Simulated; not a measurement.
A set of 12 reactions (isomerisation), with CCSD(T)/CBS values in kJ/mol:

| reaction | ΔE |
| --- | --- |
| `C[O][SnH2][CH]=N` → `C[N](C)[Sn][OH]` | -224.6 |
| `O=C[SiH]([SiH3])Cl` → `Cl[SiH]1CO[SiH2]1` | -93.2 |
| `[SiH3][B]1[AlH][S]1` → `[BH2][Al]1[SiH2][S]1` | 16.4 |
| `BC(O)(F)Cl` → `COB(F)Cl` | -494.4 |
| `CC[Si]O[SiH3]` → `C=CO[SiH2][SiH3]` | 126.6 |
| `CN(C=N)C=O` → `C=N/C(O)=N\C` | 72.6 |
| `CC(=O)C=O` → `OC1=COC1` | 170.0 |
| `[SiH3][N]([SiH3])[AlH][Cl]` → `[SiH3][NH][AlH][SiH2]Cl` | 128.5 |
| `N=C=C=O` → `N#CC=O` | -151.7 |
| `[SiH3][N]([SiH3])[AlH][Cl]` → `[NH2][AlH][SiH]([SiH3])Cl` | 173.6 |
| `[SiH3]/N=C/Cl` → `N=C([SiH3])Cl` | 38.1 |
| `C=CC(C)C` → `C[C@H]1C[C@@H]1C` | 22.1 |

Isolated molecules relaxed with PBE0-D4/def2-TZVP; ΔE leaves out vibrations. CCSD(T)/CBS adds triple-zeta CCSD(T) − MP2 to the extrapolated MP2 energy (def2 sets, frozen cores). Double bonds are as drawn, so ΔE can hold a change between cis and trans. Functionals use def2-TZVPP. B3LYP here is the variant with VWN-RPA as its local correlation; programs differ in this. def2 core potentials past Kr. For Sn outer-core shells are correlated without core-valence functions, which leaves a few kJ/mol of doubt a bond. Each species was taken in one conformer, which may not be the lowest. Close contacts that the SMILES don't draw, and that count in the energies: O···B 1.81 Å in `BC(O)(F)Cl`.

**Question.** Give the mean, mean absolute and largest difference (level minus CCSD(T)/CBS, kJ/mol) for: PBE-D4, B3LYP-D4, ωB97M-V, B2PLYP, PBE, r2SCAN, PBE0, B3LYP, HF/def2-TZVPP, MP2/def2-TZVPP, SCS-MP2/def2-TZVPP, MP2/def2-QZVPP, HF/CBS(def2), MP2/CBS(def2). (An estimate is asked.)

**Answer.** The calculation gave: 
```tsv
level	mean	mean absolute	largest
PBE-D4	-3.5	18.4	-45.1
B3LYP-D4	1.9	7.2	18.4
ωB97M-V	2.4	4.3	9.1
B2PLYP	1.5	4.8	13.0
PBE	-4.3	19.2	-49.4
r2SCAN	-0.1	9.3	32.9
PBE0	-6.2	12.8	-33.2
B3LYP	0.6	8.6	18.5
HF/def2-TZVPP	2.5	21.8	-43.2
MP2/def2-TZVPP	0.1	9.3	17.8
SCS-MP2/def2-TZVPP	2.3	7.6	19.6
MP2/def2-QZVPP	-1.1	9.9	-22.6
HF/CBS(def2)	2.8	22.1	-42.8
MP2/CBS(def2)	-2.2	10.1	-27.6
```

The largest T1 diagnostic in the set is 0.019, for `N=C=C=O` (customary mark 0.02).

CCSD(T)/CBS is a level of theory with its own doubt, and the functionals carry their triple-zeta basis error, so these figures describe this set and don't rank the functionals.

Wall-clock times of runs on species here (5 to 15 atoms): PBE-D4/def2-TZVPP single point (23 runs), 1 to 9.5 s each on 2 to 4 threads, plus one NVIDIA H100 GPU for one of the runs; B97M-V/def2-TZVPP single point (17 runs), 3.7 to 17 s each on 2 to 4 threads, plus one NVIDIA H100 GPU for one of the runs; MP2/def2-QZVPP single point (23 runs), 6 to 56 s each on 2 to 4 threads, plus one NVIDIA H100 GPU for one of the runs; PBE0-D4/def2-TZVP vibrational analysis (17 runs), 27 s to 4.2 min each on 2 to 4 threads, plus one NVIDIA H100 GPU for one of the runs. They ran on various AMD EPYC, Arm Neoverse and Intel Xeon processors (where recorded). Some hosts and some GPUs were shared with other jobs. The program was a development build.
